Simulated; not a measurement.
Bh III, 105 electrons, occupied as [Rn] 5f14 6d4 7s1. All-electron calculation, scalar-relativistic Kohn-Sham, PBE, spin-polarised, spherical densities, finite nucleus; open shells are filled with parallel spins first (spin-orbit coupling, left out, can overturn this in heavy ions); Fermi nuclear charge, rms radius 5.97 fm (estimated from 0.836 A^(1/3) + 0.57 fm). Program: a radial shooting solver on a logarithmic mesh with Libxc functionals.

Local quantities along the radius. ELF = 1/(1 + alpha^2) is the electron localisation function; alpha = (tau - tau_W)/tau_unif compares the Pauli kinetic energy density with that of the uniform gas (summed over spins). tau is taken from the large components.

```
   r/bohr * ELF (the largest magnitude, 1, reaches the edge; | marks zero)
0.0008711 |                                                      *
  0.00119 |                                                      *
 0.001626 |                                                      *
 0.002203 |                                                      *
  0.00301 |                                                      *
 0.004112 |                                                     *
 0.005618 |                                                    *
 0.007614 |                                              *
   0.0104 |                              *
  0.01421 |                  *
  0.01926 |                       *
  0.02631 |                                     *
  0.03594 |                                       *
  0.04871 |                         *
  0.06655 |                    *
  0.09092 |                                    *
   0.1242 |                               *
   0.1683 |                  *
     0.23 |                                    *
   0.3142 |                             *
   0.4258 |                 *
   0.5817 |                                  *
   0.7947 |                           *
    1.077 |                         *
    1.471 |                            *
     2.01 |                         *
    2.746 |                       *
    3.722 |           *
    5.085 |*
    6.946 *
```

On this mesh the ELF has minima near r = 0.014, 0.057, 0.17, 0.43, 0.93 bohr, which separate the shells, and maxima near 0.031 (0.75), 0.11 (0.69), 0.27 (0.70), 0.58 (0.65), 1.5 (0.52).

Timing: the calculation behind this needed 0.47 s of wall time on one thread (processor not recorded).
